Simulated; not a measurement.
`C[SiH2]C` + `BN[SiH3]` → `BN([SiH3])[SiH2]C` + CH₄ at 500 K and 1 bar (ligand exchange at the Si–C bond).

Calculated with an electronic-structure code (gas phase, PBE0-D4/def2-TZVP geometries, no zero-point term in ΔE). CCSD(T)/CBS is the MP2 limit (def2-TZVPP, def2-QZVPP) plus CCSD(T) − MP2 in def2-TZVPP, frozen cores. This one scheme is used for every species. Each species was taken in one conformer, which may not be the lowest.

| species | CCSD(T)/CBS energy (Eh) | H − E (kJ/mol) | S (J/(mol·K)) |
| --- | --- | --- | --- |
| `C[SiH2]C` | -370.01595 | 276.5 | 354.4 |
| `BN[SiH3]` | -372.22946 | 202.1 | 342.4 |
| `BN([SiH3])[SiH2]C` | -701.80462 | 342.7 | 468.7 |
| CH₄ | -40.46206 | 135.6 | 206.8 |

H − E and S are ideal-gas, rigid-rotor, harmonic terms from PBE0-D4/def2-TZVP, for one conformer and one mirror image of each species. 1 Eh = 2625.50 kJ/mol, R = 8.31446 J/(mol·K).

By hand: ΔE, ΔH, ΔS and ΔG.

ΔE = (-701.80462) + (-40.46206) − (-370.01595) − (-372.22946) = -0.02127 Eh = -55.8 kJ/mol. Δ(H − E) = 342.7 + 135.6 − 276.5 − 202.1 = -0.3, so ΔH = -56.1 kJ/mol. ΔS = 468.7 + 206.8 − 354.4 − 342.4 = -21.3 J/(mol·K). ΔG = -56.1 − 500 × (-21.3)/1000 = -45.5 kJ/mol.

By hand: the equilibrium constant, and the temperature at which ΔG would vanish if ΔH and ΔS stayed fixed.

log₁₀ K = −ΔG/(RT ln 10) = 4.8. ΔG = 0 at ΔH/ΔS = 2634 K, far beyond where these terms or the molecules hold.

ΔH outweighs TΔS. A doubt of 5 kJ/mol in ΔE shifts log₁₀ K by 0.5 here. Other conformers and mirror images would add mixing entropy, several J/(mol·K) or more a flexible species. Modes under 60 cm⁻¹, often nearly free rotors, make the harmonic entropy too high. These are equilibria of isolated gas molecules and say nothing of rates. Largest T1 diagnostic: 0.012 (customary marks: 0.02 for closed shells, 0.045 for open ones).

Wall times of runs on species here (5 to 15 atoms): PBE0-D4/def2-TZVPP single point (4 runs), 0.25 to 3 s each on 2 to 4 threads, plus one NVIDIA H100 GPU for one of the runs; PBE0-D4/def2-TZVP vibrational analysis (4 runs), 1.7 to 90 s each on 2 to 4 threads, plus one NVIDIA H100 GPU for one of the runs. They ran on AMD EPYC 7R13 or Arm Neoverse V2 (where recorded). Some hosts and some GPUs were shared, so the times are rough. The program was a development build.
